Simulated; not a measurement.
A set of 12 reactions (redistribution), with CCSD(T)/CBS values in kJ/mol:

```json
{"reaction": "`CC[SiH2]SC` + `[F][AlH][PH2]` → `CC[SiH2]P` + `C[S][AlH][F]`", "ΔE": "-21.1"}
{"reaction": "`C[N](C)[InH2]` + `N=C(O)BN` → `C[N](C)[InH][OH]` + `N=CBN`", "ΔE": "-25.2"}
{"reaction": "`C[BH][Ga]([NH2])[OH]` + `CC=[Se]` → `[CH3][Ga]([NH2])[OH]` + `CBC=[Se]`", "ΔE": "-59.2"}
{"reaction": "`C[Si](N)(O)Br` + `[CH3][Cd][NH2]` → `C[Si](C)(N)O` + `[NH2][Cd][Br]`", "ΔE": "-53.1"}
{"reaction": "`C[Si](C)(C)[Al]([F])[F]` + `B[S][AlH2]` → `[F][Al]([F])[S][AlH2]` + `B[Si](C)(C)C`", "ΔE": "-20.8"}
{"reaction": "`C[Si](N)(N)S` + `C[SiH](S)Cl` → `C[Si](N)(S)Cl` + `C[SiH](N)S`", "ΔE": "1.3"}
{"reaction": "`C[Si](N)(O)Br` + `BBC=C` → `C=C[Si](C)(N)O` + `BBBr`", "ΔE": "43.3"}
{"reaction": "`[SiH3][CH2][Zn][GaH2]` + `N[SiH](F)S` → `[F][Zn][CH2][SiH3]` + `N[SiH](S)[GaH2]`", "ΔE": "96.0"}
{"reaction": "`C[SiH2]N[SiH](O)O` + `O[SiH2][O][GeH2][OH]` → `[OH][GeH2][O][SiH](O)O` + `C[SiH2]N[SiH2]O`", "ΔE": "-12.1"}
{"reaction": "`OB(O)S` + `F[SiH2]C1=C[SiH2]1` → `OB(O)[SiH2]F` + `SC1=C[SiH2]1`", "ΔE": "128.4"}
{"reaction": "`N=C(S)N[SiH2]F` + `B[SiH2]O` → `B[SiH2]F` + `N=C(S)N[SiH2]O`", "ΔE": "8.0"}
{"reaction": "`C[N](C)[Ge][Cl]` + `CC(C)O[SiH]` → `CC(C)[O][Ge][Cl]` + `CN(C)[SiH]`", "ΔE": "4.4"}
```

Calculated with an electronic-structure code (gas phase, PBE0-D4/def2-TZVP geometries, no zero-point term in ΔE). CCSD(T)/CBS adds triple-zeta CCSD(T) − MP2 to the extrapolated MP2 energy (def2 sets, frozen cores). This one scheme is used for every species. Functionals use def2-TZVPP. B3LYP here is the variant with VWN-RPA as its local correlation; programs differ in this. def2 core potentials past Kr. For Br, Cd, Ga, Ge, In, Se outer-core shells are correlated without core-valence functions, which leaves a few kJ/mol of doubt a bond. Scalar relativity is left out up to krypton. One conformer a species, not always the lowest. Close contacts that the SMILES don't draw, and that count in the energies: Al···F 1.99 Å in `[F][Al]([F])[S][AlH2]`; Ga···S 2.70 Å in `N[SiH](S)[GaH2]`.

Question: Give the mean, mean absolute and largest difference (level minus CCSD(T)/CBS, kJ/mol) for: PBE-D4, r2SCAN-D4, B3LYP-D4, ωB97M-V, B2PLYP, r2SCAN, MP2/def2-TZVPP, SCS-MP2/def2-TZVPP, CCSD/def2-TZVPP, CCSD(T)/def2-TZVPP, MP2/def2-QZVPP, SCS-MP2/def2-QZVPP, HF/CBS(def2), MP2/CBS(def2). (Best estimate.)

Answer: The calculation gave: 
```json
{"level": "PBE-D4", "mean": "0.6", "mean absolute": "9.2", "largest": "24.8"}
{"level": "r2SCAN-D4", "mean": "0.4", "mean absolute": "5.1", "largest": "22.6"}
{"level": "B3LYP-D4", "mean": "2.0", "mean absolute": "5.2", "largest": "16.1"}
{"level": "ωB97M-V", "mean": "2.2", "mean absolute": "3.8", "largest": "18.7"}
{"level": "B2PLYP", "mean": "2.0", "mean absolute": "3.4", "largest": "9.4"}
{"level": "r2SCAN", "mean": "0.5", "mean absolute": "5.0", "largest": "22.3"}
{"level": "MP2/def2-TZVPP", "mean": "1.5", "mean absolute": "2.9", "largest": "15.2"}
{"level": "SCS-MP2/def2-TZVPP", "mean": "1.6", "mean absolute": "2.0", "largest": "8.0"}
{"level": "CCSD/def2-TZVPP", "mean": "1.7", "mean absolute": "2.5", "largest": "9.9"}
{"level": "CCSD(T)/def2-TZVPP", "mean": "1.0", "mean absolute": "2.2", "largest": "9.1"}
{"level": "MP2/def2-QZVPP", "mean": "0.8", "mean absolute": "2.4", "largest": "12.5"}
{"level": "SCS-MP2/def2-QZVPP", "mean": "0.9", "mean absolute": "1.6", "largest": "5.4"}
{"level": "HF/CBS(def2)", "mean": "4.6", "mean absolute": "11.5", "largest": "40.8"}
{"level": "MP2/CBS(def2)", "mean": "0.5", "mean absolute": "2.8", "largest": "11.0"}
```

The largest T1 diagnostic in the set is 0.018, for `CBC=[Se]` (customary mark 0.02).

CCSD(T)/CBS is a level of theory with its own doubt, and the functionals carry their triple-zeta basis error, so these figures describe this set and don't rank the functionals.

Wall-clock times of runs on species here (5 to 16 atoms): PBE-D4/def2-TZVPP single point (47 runs), 1.1 to 18 s each on 2 to 4 threads, plus one NVIDIA H100 GPU for 11 of the runs; r2SCAN-D4/def2-TZVPP single point (47 runs), 1.7 to 17 s each on 2 to 4 threads, plus one NVIDIA H100 GPU for 11 of the runs; CCSD(T)/def2-QZVPP single point, 6.5 s on one NVIDIA H100 GPU, with 2 threads; wB97M-V/def2-TZVPP single point (47 runs), 3.6 to 29 s each on 2 to 4 threads, plus one NVIDIA H100 GPU for 11 of the runs; PBE0-D4/def2-TZVP relaxation (47 runs), 6.5 s to 2.2 min each on 2 to 4 threads, plus one NVIDIA H100 GPU for 15 of the runs; PBE0-D4/def2-TZVP vibrational analysis (32 runs), 21 s to 8.3 min each on 2 to 4 threads, plus one NVIDIA H100 GPU for 5 of the runs. They ran on various AMD EPYC, Arm Neoverse and Intel Xeon processors (where recorded). Some hosts and some GPUs were shared, so the times are rough. The program was a development build.
